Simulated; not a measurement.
ZnH, multiplicity 2 (the spin of the measured ground state), most abundant isotopes (63.9291 and 1.0078 u). Constants from fifth-degree fits in 1/R to seven points on the lowest solution found; no spin–orbit coupling, no relativity up to Kr; ω_e x_e and α_e move by some per cent with the fit.

Correlated levels freeze the inner cores; with def2 sets outer-core shells near the valence are correlated too. CBS: X⁻³ extrapolation of the correlation energy, Hartree–Fock from the larger set. The def2 sets lack the tight functions that outer-core correlation needs, so the extrapolated row is not a converged basis-set limit, and its short bond and high ω_e can't be put down to CCSD(T) itself.

Codes used: unnamed code (Gaussian orbitals). Values without a source in brackets are computed.

```tsv
level	r_e (Å)	ω_e (cm⁻¹)	ω_e x_e (cm⁻¹)	α_e (cm⁻¹)
PBE/def2-TZVPP	1.6212	1480.6	45.9	0.293
CCSD(T)/CBS(def2-TZVPP, def2-QZVPP)	1.5738	1683.9	63.3	0.335
```

D_e from total energies of the atoms and the molecule: 0.97 eV at PBE/def2-TZVPP.

**Question.** Derive the rotational constants, the centrifugal constant, the fundamental, the zero-point energy and the force constant, and test the Morse rule for the well depth.

**Answer.** 
μ = 0.99218 u.
- PBE/def2-TZVPP: B_e = 16.8576/(μ r_e²) = 6.4648 cm⁻¹; B₀ = B_e − α_e/2 = 6.3181 cm⁻¹; D = 4B_e³/ω_e² = 4.93e-04 cm⁻¹; fundamental ω_e − 2ω_e x_e = 1389 cm⁻¹; zero-point energy ω_e/2 − ω_e x_e/4 = 729 cm⁻¹; k = μ(2πcω_e)² = 128 N/m; a Morse well would hold ω_e²/(4ω_e x_e) = 1.48 eV against the computed D_e of 0.97 eV
- CCSD(T)/CBS(def2-TZVPP, def2-QZVPP): B_e = 16.8576/(μ r_e²) = 6.8600 cm⁻¹; B₀ = B_e − α_e/2 = 6.6923 cm⁻¹; D = 4B_e³/ω_e² = 4.55e-04 cm⁻¹; fundamental ω_e − 2ω_e x_e = 1557 cm⁻¹; zero-point energy ω_e/2 − ω_e x_e/4 = 826 cm⁻¹; k = μ(2πcω_e)² = 166 N/m

Measured for the ground state: r_e 1.5949 Å [Huber and Herzberg (1979), NIST Chemistry WebBook]; ω_e 1607.6 cm⁻¹ [Huber and Herzberg (1979), NIST Chemistry WebBook].

The program is an electronic-structure code.
